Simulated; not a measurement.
Values are calculated unless marked as measured or tabulated.
Neutral iron, 26 electrons, occupied as [Ar] 3d6 4s2.

Code: a radial shooting solver on a logarithmic mesh with Libxc functionals. Model: non-relativistic Kohn-Sham, LDA (Slater exchange, Perdew-Wang correlation), spin-polarised, spherical densities, point nucleus; open shells are filled with parallel spins first.

Energy parts (hartree):
part                       energy
total                 -1261.21296
kinetic                1259.69543
electron-nucleus      -3003.62590
Hartree                 535.72633
exchange-correlation    -53.00881

Orbitals (lengths in bohr, moments of r in powers of bohr; r(max) is where P^2 peaks):
orbital  occ.  eigenvalue (hartree)     <r^2>       <r^4>      <r>   r(max)
1s up       1             -254.2037  0.004706  0.00005648  0.05924  0.03902
1s down     1             -254.2029  0.004706  0.00005647  0.05924  0.03902
2s up       1             -29.57698   0.08656     0.01304   0.2709   0.2258
2s down     1             -29.50159   0.08630     0.01296   0.2705   0.2256
2p up       3             -25.55540   0.06912    0.009695   0.2372   0.1810
2p down     3             -25.49793   0.06885    0.009612   0.2368   0.1809
3s up       1              -3.41518    0.7774      0.9846   0.8203   0.7084
3s down     1              -3.26365    0.7845       1.008   0.8237   0.7094
3p up       3              -2.24105    0.8745       1.352   0.8606   0.7151
3p down     3              -2.09306    0.8890       1.412   0.8668   0.7168
3d up       5              -0.34352     1.629       7.594    1.105   0.7023
3d down     1              -0.21387     2.016       13.51    1.203   0.7128
4s up       1              -0.20987     10.00       172.7    2.932    2.374
4s down     1              -0.18279     11.27       221.0    3.109    2.501

The highest occupied level is 4s down at -4.974 eV. For comparison, the ionisation energy in NIST's Atomic Spectra Database is 7.902 eV (measured). In exact Kohn-Sham theory the highest level is minus the ionisation energy, but local and semilocal functionals leave it too shallow, through self-interaction and a potential that decays too fast; potentials with the right tail come closer. The density falls to 0.001 e/bohr^3 at r = 4.48 bohr. The spin density at the nucleus is 0.039 e/bohr^3 (1s -0.055, 2s -1.525, 3s 0.805, 4s 0.814), a Fermi contact field of 2.07 T.

The run behind this needed 0.19 s (wall time) on one thread (processor not recorded).
